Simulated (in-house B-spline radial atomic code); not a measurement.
Radial electron density of Es V (Es4+), [Xe] 4f14 (5d3/2)4 (5d5/2)5 (5f5/2)1 (5f7/2)8 (5g9/2)1 6s2 6p6. All numbers are computed (Dirac-Hartree-Fock, average of the jj configuration; Fermi nucleus of rms radius 5.85048 fm) with an all-electron radial atomic-structure program (B-spline basis), not measured.

Columns: r (bohr), 4πr²n(r) (electrons per bohr), bar.

```
0.000202    3.914 #
0.000258    5.636 #
0.000329    7.992 ##
0.000419    11.18 ###
0.000535    15.55 ####
0.000682    21.35 #####
0.000871    29.07 #######
 0.00111    38.99 #########
 0.00142    51.75 ############
 0.00181    67.19 ###############
 0.00231    85.44 ####################
 0.00294    105.4 ########################
 0.00375    125.9 #############################
 0.00479    144.2 #################################
 0.00611    156.8 ####################################
 0.00779    160.7 #####################################
 0.00994    155.5 ####################################
  0.0127    145.1 #################################
  0.0162    139.1 ################################
  0.0206      147 ##################################
  0.0263    169.9 #######################################
  0.0336    191.9 ############################################
  0.0428    191.3 ############################################
  0.0546    169.1 #######################################
  0.0697    159.2 #####################################
  0.0889    180.8 #########################################
   0.113    191.3 ############################################
   0.145    153.4 ###################################
   0.185    124.1 ############################
   0.235    139.9 ################################
     0.3    132.3 ##############################
   0.383    80.94 ###################
   0.489    51.87 ############
   0.623    47.85 ###########
   0.795    36.76 ########
    1.01    24.01 ######
    1.29    15.26 ###
    1.65    7.707 ##
    2.11    2.445 #
    2.69    0.479 
    3.43   0.1779 
    4.37   0.2347 
    5.58   0.2289 
    7.11   0.1167 
    9.08  0.02529 
    11.6 0.001829 
    14.8 3.34e-05 
    18.8 1.173e-07
```

On this grid the curve has 5 maxima, near 0.00779, 0.0336, 0.113, 0.235, 4.37 bohr.

The 5f5/2 radial function P(r) = rR(r), positive near the nucleus, with its small component Q(r) (sign convention: Q ≈ (P' + κP/r)/2c):

```csv
r (bohr),P,Q
0.0162,0.001455,0.001827
0.0263,0.00724,0.005765
0.0428,0.03254,0.0157
0.0697,0.1215,0.03373
0.113,0.333,0.04968
0.185,0.5724,0.03797
0.3,0.3495,-0.002598
0.489,-0.5382,-0.02666
0.795,-1.104,-0.01568
1.29,-0.7515,-0.00295
2.11,-0.2236,0.0001588
3.43,-0.0227,7.881e-05
```

The calculation behind this took 1.7 s (wall time) on one thread (processor not recorded).
